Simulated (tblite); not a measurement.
Start geometry of `[H]/[C]=C\[Si@@H]1[SiH2][SiH2][Si@H]1Cl` [radical] from a force field or distance geometry (Å):
```
atom  x, y, z in Å
C1     3.1650   -0.2967   -0.9902
C2     2.3643    0.3143   -0.1140
Si3    0.7485   -0.3730    0.3622
Si4   -0.7452   -0.6192   -1.2880
Si5   -2.3063   -0.1395    0.2668
Si6   -0.7187    1.1527    1.1735
Cl7   -0.6960    1.2313    3.2316
H8     2.8768   -1.2139   -1.4757
H9     2.7533    1.2297    0.3324
H10    0.7800   -1.4902    1.3454
H11   -0.6776    0.4953   -2.2484
H12   -0.8529   -1.9483   -1.8594
H13   -2.6099   -1.3607    1.0267
H14   -3.4466    0.6069   -0.2232
H15   -0.6390    2.4194    0.4383
```

Task: What comes out of this run: GFN2-xTB geometry optimisation, gas phase in tblite?

Result: 
```
atom  x, y, z in Å
C1     3.3358    0.3172   -0.8772
C2     2.0770    0.5218   -0.7464
Si3    0.8513   -0.5813    0.2879
Si4   -0.9996   -1.1738   -1.0793
Si5   -2.3194    0.4391    0.0355
Si6   -0.5532    0.8540    1.5559
Cl7   -0.9834    0.0449    3.4044
H8     4.0282   -0.4114   -0.5159
H9     1.5728    1.3506   -1.2243
H10    1.6951   -1.6100    0.9201
H11   -0.8181   -0.9975   -2.5266
H12   -1.4737   -2.5610   -0.9800
H13   -3.6022    0.0000    0.5963
H14   -2.6877    1.6023   -0.7839
H15   -0.1274    2.2131    1.9115
```

The energy falls by 1.196 eV over 176 L-BFGS steps, the largest force on an atom goes from 3.86 to 0.008 eV/Å, and the atoms move by 1.227 Å rms after alignment. The bond that changes most is Si3–Si4 (ends: silicon bonded to C, 2 Si and H; silicon bonded to 2 Si and 2 H), which lengthens by 0.137 Å. Bonds longer at the end by more than 0.005 Å: 7 of 15; shorter: 4. Among the angles that change most is Cl7–Si6–H15, from 117.9° to 101.9°. Among the dihedrals that turn most is H9–C2–Si3–H10, from -99° to -177°. Rotational constants go from 1313, 839.6, 551.0 to 1185, 756.9, 544.3 MHz. The orientation of the end geometry is arbitrary; only internal coordinates are fixed.

Its GFN2-xTB frequencies are all real (lowest 34 cm⁻¹).

One conformer stands for the species.

The numbers are calculated, not measured.

Wall times with 15 atoms in the input: GFN2-xTB harmonic vibrations run, 0.79 s; GFN2-xTB geometry optimisation, 1.8 s. They ran on one thread of Arm Neoverse V2. This isn't a like-for-like benchmark. The hosts were shared, so the times are rough.
